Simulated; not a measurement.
The numbers below are computed, except where a source is named.
All-electron atom: Th XXXVIII in [Kr] 4d10 4f7. Level of theory: scalar-relativistic Kohn-Sham, LDA (Slater exchange, VWN5 correlation), spin-polarised, spherical densities, finite nucleus; open shells are filled with parallel spins first (spin-orbit coupling, left out, can overturn this in heavy ions); Fermi nuclear charge, rms radius 5.7848 fm (a radial shooting solver on a logarithmic mesh with Libxc functionals).

Unscreened Slater integrals over Kohn-Sham orbitals (eV). They are taken over the spin-up orbitals.

\begin{tabular}{lr}
integral & value \\ \hline
F0(4f,4f) & 75.506 \\
F2(4f,4f) & 40.067 \\
F4(4f,4f) & 26.164 \\
F6(4f,4f) & 19.148 \\
F0(4f,4d) & 72.403 \\
F2(4f,4d) & 36.160 \\
F4(4f,4d) & 23.500 \\
G1(4f,4d) & 37.797 \\
G3(4f,4d) & 25.852 \\
G5(4f,4d) & 18.926 \\
F0(4f,4p) & 72.907 \\
F2(4f,4p) & 36.924 \\
G2(4f,4p) & 29.843 \\
G4(4f,4p) & 21.749 \\
F0(4f,4s) & 75.263 \\
G3(4f,4s) & 27.045 \\
F0(4d,4d) & 70.795 \\
F2(4d,4d) & 36.117 \\
F4(4d,4d) & 24.520 \\
F0(4d,4p) & 71.177 \\
F2(4d,4p) & 36.529 \\
G1(4d,4p) & 45.722 \\
G3(4d,4p) & 29.148 \\
F0(4d,4s) & 73.166 \\
G2(4d,4s) & 36.518 \\
F0(4p,4p) & 71.738 \\
F2(4p,4p) & 37.401 \\
F0(4p,4s) & 73.729 \\
G1(4p,4s) & 49.503 \\
F0(4s,4s) & 75.982 \\
\end{tabular}

Derived for the open shells (J is the average intra-shell exchange parameter used in DFT+U). 4f: F4/F2 = 0.653, F6/F2 = 0.478, J = (286 F2 + 195 F4 + 250 F6)/6435 = 3.318 eV.

Cost: the run behind this took 0.18 s on one thread (processor not recorded).
